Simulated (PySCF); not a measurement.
Finite-field polarisability of K⁺ (potassium, charge +1)

[Ar], closed-shell 1S. Calculation: PySCF 2.14, in aug-cc-pwCVTZ-X2C (9s8p6d3f, 84 functions); the spin-free X2C one-electron Hamiltonian (Gaussian nucleus). Frozen: [Ne]. Energy changes in a uniform field (μhartree):

```json
{"axis": "x", "F (au)": "0.0061", "HF": "-100.459", "MP2": "-102.375", "CCSD": "-102.333", "CCSD(T)": "-102.658"}
{"axis": "x", "F (au)": "0.0122", "HF": "-401.900", "MP2": "-409.574", "CCSD": "-409.405", "CCSD(T)": "-410.704"}
```

(1) Derive α along x at CCSD(T) from the two fields.

(2) And the mean polarisability at each level?

## Answers

(1) With ΔE = −αF²/2 − γF⁴/24, α = −(16 ΔE(F) − ΔE(2F))/(6F²) = 5.517 bohr³.

(2) HF 5.399, MP2 5.502, CCSD 5.500, CCSD(T) 5.517 bohr³.
